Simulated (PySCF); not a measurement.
Cartesian coordinates (Å):
```xyz
5

B     -0.6758    -0.5334    -0.1457
C      0.4013     0.3202     0.0885
F      1.7120     0.0299    -0.0048
H     -1.6464    -1.1694    -0.3189
H      0.2088     1.3528     0.3809
```
Charge 0, spin multiplicity 1.

Task: What is the computed dipole moment, total energy and HOMO–LUMO gap (PySCF with PBE0-D3(BJ)/def2-TZVP)?

Result: 
| Quantity | Value |
|---|---|
| dipole moment | 1.73 D |
| total energy | -4456.68 eV |
| HOMO–LUMO gap | 4.23 eV |
